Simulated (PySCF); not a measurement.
Ranking problems on computed properties.

Species are written as SMILES; each is one conformer at its optimised geometry, gas phase (atoms past krypton carry core potentials, spin–orbit coupling is left out). Electronic properties by PySCF.

Dipoles, sizes and rotational constants follow the conformer. The torsions of the flexible species, by atom-mapped SMILES:
- `[CH3:1][Si:2]([CH3:3])([Cl:4])[Si:5]([Cl:6])([Cl:7])[Cl:8]`: C1–Si2–Si5–Cl6 53°
- `[CH3:1][NH:2][SiH:3]1[CH2:4][SiH2:5][CH2:6]1`: C1–N2–Si3–C4 -165°
- `[CH2:1]=[CH:2][CH2:3][Si@H:4]([NH2:5])[SiH3:6]`: C1–C2–C3–Si4 -110°, C2–C3–Si4–N5 53°, H–N5–Si4–C3 40°, H–N5–Si4–C3 -171°
- `[CH3:1][S:2](=[O:3])(=[O:4])[CH2:5][CH2:6][C:7]#[N:8]`: C1–S2–C5–C6 179°, S2–C5–C6–C7 180°
- `[CH3:1][O:2][C:3](=[O:4])[c:5]1[cH:6][cH:7][o:8][cH:9]1`: C1–O2–C3–O4 0°, O2–C3–C5–C6 1°
- `[CH3:1][c:2]1[cH:3][cH:4][cH:5][c:6]([C:7](=[O:8])[Br:9])[cH:10]1`: C5–C6–C7–O8 0°
- `[CH3:1][C:2](=[O:3])[O:4][c:5]1[cH:6][cH:7][cH:8][o:9]1`: C1–C2–O4–C5 179°, C2–O4–C5–C6 0°

Problem. Rank by static isotropic polarisability, lowest first (CAM-B3LYP/def2-SVPD at PBE0-D3(BJ)/def2-SVP geometries).
A. `c1cc[s+]cc1`
B. `C=CC[Si@H](N)[SiH3]`
C. `[SiH3][In]([SiH3])[SiH3]`
D. `FC1=CC(=S)C=CO1`
E. `Cl[Si]([Si](C)(Cl)C)(Cl)Cl`
F. `[O]=[Mo]([Br])([Br])([Br])[Br]`
G. `C[As](C)(C)->[Cu][SH]`
H. `CN[SiH]1C[SiH2]C1`

Solution. A (66.3 au), D (89.8 au), H (95.2 au), B (103.9 au), G (117.7 au), E (128.8 au), C (143.8 au), F (148.3 au).

Problem. By how much do the two ends of that ranking differ?

Solution. By 82.0 au, between `[O]=[Mo]([Br])([Br])([Br])[Br]` and `c1cc[s+]cc1`.

Problem. Rank by electronic spatial extent ⟨r²⟩ about the centre of nuclear charge, lowest first (CAM-B3LYP/def2-SVPD at PBE0-D3(BJ)/def2-SVP geometries).
A. `C[Si](C)(Cl)[Si](Cl)(Cl)Cl`
B. `CN[SiH]1C[SiH2]C1`
C. `C=CC[Si@H](N)[SiH3]`
D. `c1(cc(F)occ1)=S`
E. `CS(=O)(=O)CCC#N`

Solution. B (1067 bohr²), D (1135 bohr²), C (1191 bohr²), E (1375 bohr²), A (2515 bohr²).

Problem. By how much do the two ends of that ranking differ?

Solution. By 1448 bohr², between `C[Si](C)(Cl)[Si](Cl)(Cl)Cl` and `CN[SiH]1C[SiH2]C1`.

Problem. Rank by dipole moment, lowest first (CAM-B3LYP/def2-SVPD at PBE0-D3(BJ)/def2-SVP geometries).
A. `C[As](C)(C)->[Cu][SH]`
B. `Fc1cc(=S)cco1`
C. `[O]=[Mo]([Br])([Br])([Br])[Br]`
D. `C=CC[Si@H](N)[SiH3]`
E. `[In]([SiH3])([SiH3])[SiH3]`
F. `C[Si](C)(Cl)[Si](Cl)(Cl)Cl`
G. `COC(=O)c1ccoc1`

Solution. E (0.04 D), C (0.28 D), D (1.25 D), G (2.17 D), F (2.87 D), B (3.82 D), A (8.94 D).

Problem. Rank by HOMO–LUMO gap, lowest first (CAM-B3LYP/def2-SVPD at PBE0-D3(BJ)/def2-SVP geometries).
A. `[O]=[Mo]([Br])([Br])([Br])[Br]`
B. `c1c(C(=O)Br)cc(C)cc1`
C. `COC(=O)c1ccoc1`
D. `C[Si](C)(Cl)[Si](Cl)(Cl)Cl`
E. `Fc1cc(=S)cco1`

Solution. A (4.41 eV), E (6.30 eV), B (7.66 eV), C (8.56 eV), D (9.85 eV).

Problem. Rank by vertical ionisation energy, highest first (ΔSCF CAM-B3LYP/def2-SVPD at PBE0-D3(BJ)/def2-SVP geometries).
A. `COC(=O)c1ccoc1`
B. `C=CC[Si@H](N)[SiH3]`
C. `O=C(Br)c1cc(C)ccc1`
D. `CC(=O)Oc1ccco1`
E. `c1cc[s+]cc1`
F. `[O]=[Mo]([Br])([Br])([Br])[Br]`

Solution. E (15.83 eV), F (10.09 eV), C (9.42 eV), A (9.20 eV), B (9.05 eV), D (8.51 eV).

Problem. Rank by lowest triplet excitation (Tamm–Dancoff), highest first (TDA CAM-B3LYP/def2-SVPD at PBE0-D3(BJ)/def2-SVP geometries).
A. `CC1=CC(C(=O)Br)=CC=C1`
B. `C[Si](C)(Cl)[Si](Cl)(Cl)Cl`
C. `[O]=[Mo]([Br])([Br])([Br])[Br]`
D. `COC(=O)c1ccoc1`

Solution. B (5.78 eV), D (3.81 eV), A (3.59 eV), C (0.91 eV).

Cost: 12 timed runs behind this (TDDFT CAM-B3LYP/def2-SVPD; inputs of 6 to 17 atoms) took 48 s to 18 min of wall time each (median 1.7 min), on one thread of various AMD EPYC and Arm Neoverse processors (where recorded). Some hosts were shared with other jobs, which can slow a run.
